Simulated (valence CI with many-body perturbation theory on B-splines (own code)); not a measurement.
**Forbidden lines of Rn XLVI**

Calculated by valence CI with perturbative core correlation (CI+MBPT): five valence electrons over a frozen Dirac-Fock core [Kr], a basis of 7 s, 7 p, 8 d, 6 f, 4 g, 1 h functions for each j, with the one-electron correlation potential Σ1, the two-electron term Σ2, the three-electron term Σ3, Breit, model QED; selected CI, second order for the rest, scaled by the run's own slope (own B-spline code, finite nucleus).

No measured spectrum was set against this ion. As an estimate, large intervals hold to a few tenths of a per cent, small ones and those within an open d or f shell to about a per cent. Excitations out of the core, of the other parity, are not computed and may begin above about 164 eV (a cautious bound); beyond it only levels of the ground parity were kept, without lifetimes.

Lines 51 to 100 of 120 in falling wavelength, among levels below 1321400 cm⁻¹, chosen from the decays that carry over 1 % of a level's rate. Wavelengths and rates use the calculated energies. Electric multipoles are in the length gauge, E1 and E2 with the static RPA response of the core. Weak lines are less certain than strong ones. Lines between different terms over intervals too small for the method are left out, as are lines whose strength nearly cancels. The highest levels of a list are the least certain.

Levels are named by their leading jj configuration (3d3/2^4 stands for four electrons in 3d with j = 3/2), which in mixed levels can hold well under half, so a name can repeat and another be missing. Letters in brackets count levels of one name in rising energy.

```tsv
λ vac (Å)	Upper	Lower	Type	A (s⁻¹)	Branch %
313.5	(4d3/2 4d5/2^4) J=5/2 [a]	(4d3/2^2 4d5/2^3) J=7/2 [a]	M1	3.15e+05	16.0
312.7	(4d3/2 4d5/2^4) J=9/2	(4d3/2^2 4d5/2^3) J=7/2 [b]	M1	1.29e+05	13.5
312.0	(4d3/2^2 4d5/2^3) J=13/2	(4d3/2^3 4d5/2^2) J=11/2	M1	9.87e+04	99.7
311.9	(4d3/2^2 4d5/2^3) J=1/2 [a]	(4d3/2^3 4d5/2^2) J=3/2 [a]	M1	6.10e+05	66.5
311.1	(4d3/2^2 4d5/2^3) J=3/2 [b]	(4d3/2^3 4d5/2^2) J=1/2	M1	4.73e+04	14.1
310.4	(4d3/2^3 4d5/2^2) J=3/2 [a]	(4d3/2^4 4d5/2) J=5/2	M1	6.56e+05	100.0
305.5	(4d3/2 4d5/2^4) J=9/2	(4d3/2^2 4d5/2^3) J=9/2 [b]	M1	3.96e+05	41.3
305.2	(4d3/2 4d5/2^4) J=3/2 [a]	(4d3/2^2 4d5/2^3) J=5/2 [b]	M1	1.92e+05	11.4
304.2	(4d3/2^2 4d5/2^3) J=7/2 [b]	(4d3/2^3 4d5/2^2) J=5/2 [b]	M1	1.34e+04	5.4
304.0	(4d3/2^2 4d5/2^3) J=3/2 [a]	(4d3/2^3 4d5/2^2) J=3/2 [a]	M1	5.97e+05	47.7
303.4	(4d3/2 4d5/2^4) J=5/2 [b]	(4d3/2^2 4d5/2^3) J=3/2 [b]	M1	2.30e+05	21.7
302.2	(4d3/2 4d5/2^4) J=3/2 [a]	(4d3/2^2 4d5/2^3) J=3/2 [a]	M1	6.76e+05	40.3
302.2	(4d3/2 4d5/2^4) J=5/2 [b]	(4d3/2^2 4d5/2^3) J=5/2 [c]	M1	4.84e+04	4.6
301.0	(4d3/2^2 4d5/2^3) J=5/2 [b]	(4d3/2^3 4d5/2^2) J=3/2 [a]	M1	9.95e+04	14.3
299.4	(4d3/2^2 4d5/2^3) J=5/2 [c]	(4d3/2^3 4d5/2^2) J=5/2 [b]	M1	2.24e+04	2.6
298.9	(4d3/2^2 4d5/2^3) J=9/2 [b]	(4d3/2^3 4d5/2^2) J=9/2	M1	4.60e+05	56.7
298.2	(4d3/2^2 4d5/2^3) J=3/2 [b]	(4d3/2^3 4d5/2^2) J=5/2 [b]	M1	1.77e+05	52.6
297.4	(4d3/2 4d5/2^4) J=5/2 [b]	(4d3/2^2 4d5/2^3) J=7/2 [b]	M1	1.64e+04	1.5
297.3	(4d3/2 4d5/2^4) J=11/2	(4d3/2^2 4d5/2^3) J=13/2	M1	1.47e+05	13.9
295.6	(4d3/2^2 4d5/2^3) J=5/2 [b]	(4d3/2^3 4d5/2^2) J=7/2 [a]	M1	2.33e+05	33.3
294.8	(4d3/2 4d5/2^4) J=3/2 [a]	(4d3/2^2 4d5/2^3) J=1/2 [a]	M1	4.86e+05	29.0
292.3	(4d3/2^2 4d5/2^3) J=7/2 [b]	(4d3/2^3 4d5/2^2) J=9/2	M1	1.37e+05	54.8
291.3	(4d3/2 4d5/2^4) J=7/2 [b]	(4d3/2^2 4d5/2^3) J=5/2 [c]	M1	2.20e+05	22.7
291.1	(4d3/2 4d5/2^4) J=7/2 [a]	(4d3/2^2 4d5/2^3) J=9/2 [a]	M1	4.45e+05	32.9
291.0	(4d3/2^3 4d5/2^2) J=9/2	(4d3/2^4 4d5/2) J=5/2	E2	2.04e+02	47.1
290.1	(4d3/2^2 4d5/2^3) J=1/2 [b]	(4d3/2^3 4d5/2^2) J=1/2	M1	2.89e+05	45.9
289.1	(4d3/2^2 4d5/2^3) J=7/2 [c]	(4d3/2^3 4d5/2^2) J=7/2 [b]	M1	1.75e+05	39.9
288.8	(4d3/2^2 4d5/2^3) J=7/2 [a]	(4d3/2^3 4d5/2^2) J=5/2 [a]	M1	1.82e+05	24.8
283.6	(4d3/2^2 4d5/2^3) J=9/2 [b]	(4d3/2^3 4d5/2^2) J=11/2	M1	1.52e+05	18.7
282.9	(4d3/2 4d5/2^4) J=5/2 [a]	(4d3/2^2 4d5/2^3) J=5/2 [a]	M1	1.49e+06	75.6
282.6	(4d3/2 4d5/2^4) J=11/2	(4d3/2^2 4d5/2^3) J=9/2 [a]	M1	1.90e+05	17.9
281.6	(4d3/2 4d5/2^4) J=7/2 [a]	(4d3/2^2 4d5/2^3) J=7/2 [a]	M1	3.80e+05	28.1
280.1	(4d3/2^3 4d5/2^2) J=5/2 [b]	(4d3/2^4 4d5/2) J=5/2	M1	8.34e+03	60.0
280.1	(4d3/2^3 4d5/2^2) J=5/2 [b]	(4d3/2^4 4d5/2) J=5/2	E2	9.85e+02	7.1
278.2	(4d3/2 4d5/2^4) J=11/2	(4d3/2^2 4d5/2^3) J=11/2	M1	6.11e+05	57.7
276.2	(4d3/2^2 4d5/2^3) J=7/2 [c]	(4d3/2^3 4d5/2^2) J=5/2 [b]	M1	7.99e+04	18.2
276.1	(4d3/2^2 4d5/2^3) J=9/2 [b]	(4d3/2^3 4d5/2^2) J=7/2 [a]	M1	1.25e+05	15.4
275.0	(4d3/2^2 4d5/2^3) J=3/2 [c]	(4d3/2^3 4d5/2^2) J=3/2 [b]	M1	1.13e+05	44.8
272.0	(4d3/2 4d5/2^4) J=5/2 [b]	(4d3/2^2 4d5/2^3) J=5/2 [b]	M1	3.07e+05	28.9
271.0	(4d3/2^2 4d5/2^3) J=5/2 [c]	(4d3/2^3 4d5/2^2) J=3/2 [a]	M1	1.32e+05	15.3
270.5	(4d3/2^2 4d5/2^3) J=7/2 [b]	(4d3/2^3 4d5/2^2) J=7/2 [a]	M1	9.80e+03	3.9
270.1	(4d3/2^2 4d5/2^3) J=3/2 [b]	(4d3/2^3 4d5/2^2) J=3/2 [a]	M1	9.01e+04	26.8
269.6	(4d3/2^3 4d5/2^2) J=1/2	(4d3/2^4 4d5/2) J=5/2	E2	6.70e+02	22.6
269.6	(4d3/2 4d5/2^4) J=5/2 [b]	(4d3/2^2 4d5/2^3) J=3/2 [a]	M1	9.74e+04	9.2
267.9	(4d3/2^3 4d5/2^2) J=7/2 [b]	(4d3/2^4 4d5/2) J=5/2	M1	1.44e+04	97.2
266.6	(4d3/2^2 4d5/2^3) J=5/2 [c]	(4d3/2^3 4d5/2^2) J=7/2 [a]	M1	2.82e+05	32.7
266.3	(4d3/2^2 4d5/2^3) J=7/2 [c]	(4d3/2^3 4d5/2^2) J=9/2	M1	1.74e+05	39.7
265.3	(4d3/2 4d5/2^4) J=9/2	(4d3/2^2 4d5/2^3) J=9/2 [a]	M1	1.38e+04	1.4
264.5	(4d3/2^2 4d5/2^3) J=9/2 [c]	(4d3/2^3 4d5/2^2) J=7/2 [b]	M1	1.85e+05	76.9
263.0	(4d3/2^2 4d5/2^3) J=3/2 [a]	(4d3/2^3 4d5/2^2) J=5/2 [a]	M1	3.48e+05	27.9
```

The calculation behind this took 8.5 min (wall time) on one thread of Intel Xeon at 2.3 GHz. The host was shared, so the time is rough.
